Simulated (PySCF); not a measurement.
## A ladder of Hamiltonians for Mt¹⁰⁷⁺ (meitnerium, charge +107)

Occupied: 1s1/2. Hartree-Fock calculated with PySCF 2.14 in an uncontracted even-tempered set (17 s from 43 bohr⁻², ratio 2.3; 16 p from 51 bohr⁻², ratio 2.3), Gaussian nucleus throughout. NR is non-relativistic, sf-X2C the spin-free one-electron X2C Hamiltonian, X2C adds the bare one-electron spin-orbit term, X2C-SNSO screens it by Boettger's factors, DC is four-component Dirac-Coulomb, and the Gaunt and Breit terms are added at first order (total energies over the DC spinors, levels after relaxing the spinors in that mean field). QED terms are absent. Levels marked empty are virtual spinors of this ion.

```json
{"Hamiltonian": "NR", "E (hartree)": "-11810.6709", "E − E(DC) (hartree)": "2801.3971", "CPU seconds": "0.39"}
{"Hamiltonian": "sf-X2C", "E (hartree)": "-14598.1297", "E − E(DC) (hartree)": "13.9382", "CPU seconds": "0.22"}
{"Hamiltonian": "X2C", "E (hartree)": "-14598.1297", "E − E(DC) (hartree)": "13.9382", "CPU seconds": "0.22"}
{"Hamiltonian": "X2C-SNSO", "E (hartree)": "-14598.1297", "E − E(DC) (hartree)": "13.9382", "CPU seconds": "0.22"}
{"Hamiltonian": "DC", "E (hartree)": "-14612.0680", "E − E(DC) (hartree)": "0.0000", "CPU seconds": "5.9"}
{"Hamiltonian": "DC+Gaunt", "E (hartree)": "-14589.9047", "E − E(DC) (hartree)": "22.1633", "CPU seconds": "11"}
{"Hamiltonian": "DC+Breit", "E (hartree)": "-14589.9047", "E − E(DC) (hartree)": "22.1633", "CPU seconds": "110"}
```

```json
{"level (eV)": "1s1/2", "NR": "-159768.7", "sf-X2C": "-197137.3", "X2C": "-197137.3", "X2C-SNSO": "-197137.3", "DC": "-197514.1", "DC+Gaunt": "-196914.4", "DC+Breit": "-196914.4"}
{"level (eV)": "2s1/2 (empty)", "NR": "-39235.0", "sf-X2C": "-51036.2", "X2C": "-51036.2", "X2C-SNSO": "-51036.2", "DC": "-51094.6", "DC+Gaunt": "-51018.5", "DC+Breit": "-51028.3"}
{"level (eV)": "2p1/2 (empty)", "NR": "-39032.3", "sf-X2C": "-42885.7", "X2C": "-50881.6", "X2C-SNSO": "-50767.0", "DC": "-50775.8", "DC+Gaunt": "-50620.4", "DC+Breit": "-50636.8"}
{"level (eV)": "2p3/2 (empty)", "NR": "-39032.3", "sf-X2C": "-42885.7", "X2C": "-40583.3", "X2C-SNSO": "-40601.8", "DC": "-40622.9", "DC+Gaunt": "-40565.3", "DC+Breit": "-40582.0"}
{"level (eV)": "3s1/2 (empty)", "NR": "-17385.7", "sf-X2C": "-21380.1", "X2C": "-21380.1", "X2C-SNSO": "-21380.1", "DC": "-21396.6", "DC+Gaunt": "-21376.2", "DC+Breit": "-21379.0"}
```

```json
{"interval (eV)": "2p3/2 − 2p1/2", "X2C": "10300", "X2C-SNSO": "10170", "DC": "10150", "DC+Gaunt": "10060", "DC+Breit": "10050"}
```

Weight of the small component: 1s1/2 0.193, 2s1/2 0.0499, 2p1/2 0.0501, 2p3/2 0.0399, 3s1/2 0.0209.

Koopmans' value for the highest occupied level at DC+Breit: 196914.4 eV, against an ionisation energy of 196392 ± 14 eV (theoretical estimate listed by NIST; NIST Atomic Spectra Database, ionization energies); the former lacks relaxation, correlation, QED and recoil.

The whole ladder took 130 s of wall time on 1 thread of Intel(R) Xeon(R) Platinum 8375C CPU @ 2.90GHz (shared host), launched as `OMP_NUM_THREADS=1 python relrun2.py TASK.json OUT` (a driver that calls PySCF for each Hamiltonian).
